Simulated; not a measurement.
Trial structure: C2H7NSi (intended: SMILES [H]/N=C\[SiH2]C), positions of N2 and C5 exchanged; pre-relaxed with B3LYP (VWN5)/def2-TZVP. The geometry shown is the pre-relaxed one.

```xyz
11

H      1.4411     1.2751    -0.2557
N     -1.1718     0.6494     0.0494
C      1.2421    -0.7471    -0.6991
Si    -0.0014    -0.7871     0.6289
C      1.7665     0.4743    -0.9736
H      1.5095    -1.6297    -1.2764
H     -1.0850    -1.8053     0.8185
H      0.3356    -0.2032     1.9491
H     -0.5177     1.3826    -0.2491
H     -1.7263     0.3743    -0.7603
H     -1.7926     1.0167     0.7682
```
Charge 0, spin multiplicity 1.

### Question
Where does a relaxation with frozen-core MP2/def2-TZVP, restricted take it?

### Answer
After 13 energy evaluations the energy has fallen by 0.86 kcal/mol and it keeps the bonding that the shown geometry already has, which is not the intended one, SMILES [H]/[C-]=C\[SiH2][NH3+]. The end point (C1): minimum.

Final geometry:
```xyz
11

H      1.4329     1.1521    -0.0214
N     -1.1702     0.6401     0.0100
C      1.2196    -0.7718    -0.7207
Si     0.0275    -0.7459     0.6246
C      1.7419     0.4844    -0.8742
H      1.4306    -1.5830    -1.4117
H     -1.0462    -1.7508     0.8981
H      0.4337    -0.1347     1.9029
H     -0.5480     1.3746    -0.3394
H     -1.7220     0.3086    -0.7805
H     -1.7998     1.0265     0.7123
```

Another start of this set ends 69.6 kcal/mol lower at this level ([H]/N=[SiH]\CC; Cs). Bonds are judged by distance (1.2 times the sum of covalent radii, 1.32 for bridging hydrogen, 1.5 where pieces are held stiffly; atoms across a flat four-ring of two O, N, S or halogen bridges, and doubly bridged s-block atoms, are not joined).
